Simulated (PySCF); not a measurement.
Compounds:
1. SMILES C#Cc1ccc(C[SiH3])cc1, C₉H₁₀Si
2. SMILES FC1=C(F)CC1, C₄H₄F₂
3. SMILES N#C/C=C/C(=O)[SiH2]C=O, C₅H₅NO₂Si
4. SMILES C=C1C(Cl)=C1Cl, C₄H₂Cl₂
5. `FC1=CC[C@H]1F`, C₄H₄F₂
6. `N#C[Si@H]1C=C(OC=O)C1`, C₅H₅NO₂Si
7. `FC(F)CCl`, C₂H₃ClF₂
8. `N#Cc1ccc(O[SiH3])o1`, C₅H₅NO₂Si
9. diethyl ether, C₄H₁₀O

No relativistic terms, rapidly exchanging positions averaged, one computed conformer, gas phase. Geometry: GFN2-xTB; σ from GIAO-PBE0/pcSseg-1; PySCF.

Shifts are taken against calculated references (same method and geometry level): 1H (31.72 ppm), 13C (186.93 ppm) vs TMS. Shifts are as computed. Against solution values, carbons near 30 ppm lie about +3 ppm off and those near 130 ppm about +5 ppm; carbons on Cl a further +6 ppm. Of 1211 compounds with measured shifts, 218 miss one by over three times the rms of a fit or turn the order of signals round; such compounds aren't used in these exercises. Carbons bonded to Cl come out too deshielded.

**Question.** Which show a 1H signal between 4.5 and 6.5 ppm from a carbon-bound hydrogen?

**Answer.** 3 (5.98: hydrogen on a β carbon of a C=C–C=O unit); 5 (5.73, 5.26: hydrogen on an allylic sp3 CH bonded to F, hydrogen on an alkene CH); 6 (6.02: hydrogen on a β carbon of an enol-ether or enamine type C=C); 7 (6.13: hydrogen on an sp3 CH bonded to 2 F); 8 (5.72: hydrogen on an aromatic CH).

**Question.** Which show a 13C signal above 185 ppm?

**Answer.** 3 (244.2, 227.3: carbonyl carbon).

**Question.** Which show a 1H signal between 3 and 4.5 ppm from a carbon-bound hydrogen?

**Answer.** 4 (4.01: hydrogen on a terminal =CH2 carbon); 7 (3.76: hydrogen on an sp3 CH2 bonded to Cl); 9 (3.56: hydrogen on an sp3 CH2 bonded to O).

**Question.** Which give exactly 4 13C signals?

**Answer.** 5 (δ 163.6, 116.8, 94.0, 30.7).

Cost: 9 timed runs behind this (PBE0/pcSseg-1 NMR shielding; inputs of 8 to 20 atoms) took 9.1 to 63 s of wall time each (median 25 s), on one thread of various Arm Neoverse and Intel Xeon processors (where recorded). Some hosts were shared with other jobs, which can slow a run.
